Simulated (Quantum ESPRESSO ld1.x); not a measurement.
All-electron atom: Es10+ in [Rn] 6d1 7s2 (not the ground configuration). All-electron calculation, Dirac Kohn-Sham, revPBE, spin-unpolarised, spherical densities, point nucleus; open shells are shared between the two j in proportion to 2j + 1. Program: ld1.x of Quantum ESPRESSO 7.5.

Radial electron density D(r) = 4 pi r^2 rho(r):

```
   r/bohr * D(r) (the largest magnitude, 193, reaches the edge; | marks zero)
  0.00167 |                 *
 0.002245 |                       *
 0.003042 |                              *
  0.00409 |                                     *
 0.005499 |                                           *
 0.007394 |                                             *
  0.01002 |                                           *
  0.01347 |                                        *
  0.01811 |                                       *
  0.02455 |                                              *
    0.033 |                                                      *
  0.04437 |                                                     *
  0.05966 |                                             *
  0.08085 |                                                *
   0.1087 |                                                      *
   0.1462 |                                          *
   0.1965 |                                  *
   0.2663 |                                        *
    0.358 |                          *
   0.4814 |              *
   0.6472 |           *
   0.8771 |      *
    1.179 |   *
    1.585 | *
    2.149 |*
    2.889 *
    3.884 *
```

D(r) has 4 maxima, at r = 0.00757, 0.0378, 0.106, 0.258 bohr, and minima at 0.0162, 0.0662, 0.186 bohr, inside which lie 2.11, 10.79, 30.13 electrons.

Cost: the run behind this took 0.87 s of wall time on one thread (processor not recorded).
